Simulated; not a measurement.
Valence configurations of No3+ (all share [Rn]). All-electron calculation, Dirac Kohn-Sham, LDA (Slater exchange, Perdew-Wang correlation), spin-unpolarised, spherical densities, finite nucleus; open shells fill j = l - 1/2 first; Fermi nuclear charge, rms radius 5.9 fm (estimated from 0.836 A^(1/3) + 0.57 fm). Program: a radial shooting solver on a logarithmic mesh with Libxc functionals. Order these by energy: 5f11.5 6d1 7s0.5; 5f12.5 7s0.5; 5f13; 5f11 6d1 7s1; 5f11 6d2; 5f12 7p1; 5f12 7s1; 5f11 6d1 7p1; 5f12.5 7p0.5; 5f12 6d1.

Answer. From the lowest, in eV above it: 5f13 0.000; 5f12.5 7s0.5 5.634; 5f12.5 7p0.5 8.550; 5f12 6d1 12.341; 5f12 7s1 12.445; 5f12 7p1 18.464; 5f11.5 6d1 7s0.5 19.868; 5f11 6d2 27.876; 5f11 6d1 7s1 28.681; 5f11 6d1 7p1 34.923. NIST lists [Rn] 5f13 as the ground configuration; this level of theory agrees among the configurations tried. The energies are those of spherical spin-averaged densities, not of single terms.

Timing: 10 timed runs behind this needed 0.18 to 0.2 s of wall time each (median 0.19 s), on one thread (processor not recorded).
